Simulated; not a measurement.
Lv, 116 electrons, occupied as [Rn] 5f12.5 6d10 7s1.5 7p6 (fractional occupations, a model configuration). Calculated with a radial shooting solver on a logarithmic mesh with Libxc functionals: Dirac Kohn-Sham, PBEsol, spin-unpolarised, spherical densities, point nucleus; open shells fill j = l - 1/2 first.

Normalised radial functions P(r) = r R(r) (large component), r in bohr:

```
   r/bohr * 6p3/2, o 7s1/2, + 7p1/2 (the largest magnitude, 1.17, reaches the edge; | marks zero, & curves that meet)
0.0009642                             *+o
 0.001317                             *+o
 0.001814                             *+o
 0.002498                             *+o
  0.00344                             |&o
 0.004738                             |*&
 0.006524                             |o&
 0.008913                             o +*
  0.01227                            o|  +*
   0.0169                          o  | +   *
  0.02328                          o  | +   *
  0.03206                           o +    *
  0.04415                           + |&
   0.0608                        * +  |   o
  0.08306                     *     + |   o
   0.1144                         *  o| +
   0.1575                       o     |    + *
   0.2169                           o |+        *
   0.2987                        + *  |      o
   0.4114              *          +   |    o
    0.562                      o *    |    +
    0.774                   o         |        +         *
    1.066                            +|    o                     *
    1.468              +              |                * o
    2.021           +                 |    *            o
    2.784                +            |*       o
    3.803                       +     *  o
    5.237                           + &
    7.212                             &
    9.932                             &
```

6p3/2: eigenvalue -92.062 eV, 4 radial nodes at r = 0.0464, 0.129, 0.284, 0.600 bohr, <r> = 1.08 bohr, 90 % of the charge inside 1.53 bohr. 7s1/2: eigenvalue -25.794 eV, 6 radial nodes at r = 0.00904, 0.0411, 0.108, 0.233, 0.468, 0.969 bohr, <r> = 1.86 bohr, 90 % of the charge inside 2.65 bohr. 7p1/2: eigenvalue -13.664 eV, 5 radial nodes at r = 0.0325, 0.101, 0.231, 0.479, 1.03 bohr, <r> = 2.17 bohr, 90 % of the charge inside 3.16 bohr.

Cost: the calculation behind this took 0.31 s of wall time on one thread (processor not recorded).
